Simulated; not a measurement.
Basis-set series for `BrC1[SiH2][SiH2]1`. Total charge 0; spin multiplicity 1. All single points use the PBE0-D4/def2-TZVP geometry.

```xyz
9

Br   -0.519   -2.459    0.525
C     0.109   -0.643    0.652
Si   -0.991    0.811    0.116
Si    0.973    0.197   -0.817
H     0.608   -0.500    1.609
H    -1.159    1.903    1.104
H    -2.244    0.429   -0.572
H     0.940   -0.566   -2.084
H     2.283    0.828   -0.532
```

```tsv
functional	basis	functions	energy (Eh)	HOMO (eV)	LUMO (eV)
PBE0-D4	def2-SVP	107	-3193.09499	-6.95	-0.87
PBE0-D4	def2-QZVPP	436	-3193.72855	-6.99	-1.12
ωB97M-V	def2-SVP	107	-3193.46175	-8.92	1.19
ωB97M-V	def2-QZVPP	436	-3194.09347	-8.98	0.76
```

Give the rows for def2-TZVPP. (Estimate.)

The calculation gave: 
```json
{"functional": "PBE0-D4", "basis": "def2-TZVPP", "functions": "233", "energy (Eh)": "-3193.65437", "HOMO (eV)": "-6.98", "LUMO (eV)": "-1.07"}
{"functional": "ωB97M-V", "basis": "def2-TZVPP", "functions": "233", "energy (Eh)": "-3194.02256", "HOMO (eV)": "-8.97", "LUMO (eV)": "0.87"}
```

Positive LUMOs are unbound and depend on the basis. Scalar relativity is left out up to krypton.

Computed with an electronic-structure code.

Wall-clock times of runs on this molecule (9 atoms): PBE0-D4/def2-SVP single point, 1.2 s; PBE0-D4/def2-QZVPP single point, 9.5 s; wB97M-V/def2-TZVPP single point, 13 s; PBE0-D4/def2-TZVP vibrational analysis, 2.4 min. They ran on 4 threads of Arm Neoverse V1. The hosts were shared, so the times are rough. The program was a development build.
